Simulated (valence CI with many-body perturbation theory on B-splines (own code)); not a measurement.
# Questions on Es⁹⁴⁺

Computed by configuration interaction combined with many-body perturbation theory (CI+MBPT): three valence electrons over a frozen Dirac-Fock core [He], radial functions for each j: 11 s, 11 p, 10 d, 8 f, 5 g, 2 h, with the one-electron correlation potential Σ1, the two-electron term Σ2, the three-electron term Σ3, Breit, model QED; selected CI, second order for the rest, scaled by the run's own slope (own B-spline code, finite nucleus).

No measured spectrum was set against this ion. As an estimate, large intervals hold to a few tenths of a per cent, small ones and those within an open d or f shell to about a per cent.

Levels are named by their leading jj configuration (3d3/2^4 stands for four electrons in 3d with j = 3/2), which in mixed levels can hold well under half, so a name can repeat and another be missing.

Rates and lifetimes use the calculated energies. Strong lines usually hold to 10 to 20 %, long lifetimes can be off by a factor of two.

Question: What is the ground level?

Answer: (2s^2 2p1/2) J=1/2, composition 100 % 2s2 2p 2P°, g = 0.564.

Question: What is the ionisation energy?

Answer: 38092 eV; NIST lists 38100 ± 400 eV (theoretical).

Question: Name the longest-lived excited levels whose lifetime is computed, and their main decay.

Answer: (2s 2p1/2 2p3/2) J=5/2 at 50558 × 10³ cm⁻¹ lives 24.2 ps, mostly by E2 to (2s 2p1/2^2) J=1/2.

Question: Where does the other parity begin?

Answer: At (2s 2p1/2^2) J=1/2, 3737.1 × 10³ cm⁻¹.

Question: How well does LS coupling describe the low levels?

Answer: Among the lowest 20 levels the leading LS term, summed over configurations, holds 76 % on average. For single configurations the figures are 75 % in LS and 100 % in jj coupling. Terms mix most in the J = 1/2 level at 3737.1 × 10³ cm⁻¹, where the leading one holds 46 %.

Timing: a run of the calculation behind this took 1.7 min on one thread of Arm Neoverse V2. The host was shared with other jobs, which can slow a run.
